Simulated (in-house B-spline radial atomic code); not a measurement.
# Pu40+: [Kr] 4d10 (4f5/2)6 (4f7/2)2

All numbers are computed (Dirac-Hartree-Fock, average of the jj configuration; Fermi nucleus of rms radius 5.8948 fm) with an all-electron radial atomic-structure program (B-spline basis), not measured.

Z_r = [3n² - l(l+1)]/(2<r>); Z_e = n√(-2ε); the last column is Slater's effective charge. Values are occupation-weighted means over j. An effective charge above Z reflects the relativistic contraction of the inner shells.

```json
{"shell": "1s", "electrons": "2", "ε (eV)": "-124250", "<r> (bohr)": "0.01323", "Z_r": "113.41", "Z_e": "95.56", "Slater": "93.70"}
{"shell": "2s", "electrons": "2", "ε (eV)": "-24839", "<r> (bohr)": "0.05466", "Z_r": "109.76", "Z_e": "85.46", "Slater": "89.85"}
{"shell": "2p", "electrons": "6", "ε (eV)": "-21156", "<r> (bohr)": "0.05115", "Z_r": "97.74", "Z_e": "78.87", "Slater": "89.85"}
{"shell": "3s", "electrons": "2", "ε (eV)": "-7522.1", "<r> (bohr)": "0.1419", "Z_r": "95.14", "Z_e": "70.54", "Slater": "82.75"}
{"shell": "3p", "electrons": "6", "ε (eV)": "-6471.4", "<r> (bohr)": "0.1455", "Z_r": "85.93", "Z_e": "65.43", "Slater": "82.75"}
{"shell": "3d", "electrons": "10", "ε (eV)": "-5424.4", "<r> (bohr)": "0.1339", "Z_r": "78.43", "Z_e": "59.90", "Slater": "72.85"}
{"shell": "4s", "electrons": "2", "ε (eV)": "-3002.4", "<r> (bohr)": "0.3004", "Z_r": "79.89", "Z_e": "59.42", "Slater": "66.25"}
{"shell": "4p", "electrons": "6", "ε (eV)": "-2635", "<r> (bohr)": "0.3177", "Z_r": "72.40", "Z_e": "55.67", "Slater": "66.25"}
{"shell": "4d", "electrons": "10", "ε (eV)": "-2228.1", "<r> (bohr)": "0.3248", "Z_r": "64.66", "Z_e": "51.19", "Slater": "54.85"}
{"shell": "4f", "electrons": "8", "ε (eV)": "-1865", "<r> (bohr)": "0.305", "Z_r": "59.01", "Z_e": "46.83", "Slater": "45.55"}
```

The least bound orbital is 4f7/2 at -1849 eV, while the most diffuse is 4d5/2 (<r> = 0.3287 bohr against 0.3083 bohr): energy order and size order differ.

For the 1s electron the small component carries 13.4 % of the norm, the zero-frequency Breit interaction raises the level by 549.7 eV, self-energy by 382.3 eV, and vacuum polarisation lowers it by 98.32 eV.

Timing: the calculation behind this took 0.89 s of wall time on one thread (processor not recorded).
